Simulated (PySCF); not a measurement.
The same groups moved round the core (benzothiophene ethynyl+boryl). Isolated molecules, 0 K electronic values unless said otherwise. One relaxed conformer stands for each flexible species; it need not be the lowest. Strings in code marks are SMILES.

The vertical ionisation energy (Delta-SCF) from two functionals at the same geometries (PBE0-D3(BJ)/def2-SVP), both in PySCF: PBE-D3(BJ)/def2-TZVP and ωB97X-D3(BJ)/def2-TZVP. Delta-SCF ions had no search for a lower state. 

```tsv
species	PBE-D3(BJ)/def2-TZVP (eV)	ωB97X-D3(BJ)/def2-TZVP (eV)
`Bc1c(C#C)ccc2ccsc12`	7.87	8.25
`c12sc(C#C)c(B)c1cccc2`	8.03	8.32
`c12c(cc(cc2scc1)B)C#C`	7.91	8.27
`Bc1cc2ccsc2c(C#C)c1`	7.94	8.30
`Bc1cc(C#C)cc2sccc12`	7.92	8.29
`Bc1cc2cc(C#C)ccc2s1`	7.95	8.35
`c12ccc(C#C)cc1sc(c2)B`	7.96	8.34
`Bc1cc2cccc(C#C)c2s1`	7.92	8.27
`C#Cc1c(B)cc2sccc2c1`	7.92	8.33
`Bc1ccc(C#C)c2ccsc12`	7.93	8.28
```

Over these rows, drawn at random from the members with no instability flagged (it was tested for open shells, ions and some series alone), PBE minus ωB97X-D3(BJ): mean -0.36 eV, from -0.41 eV to -0.29 eV.
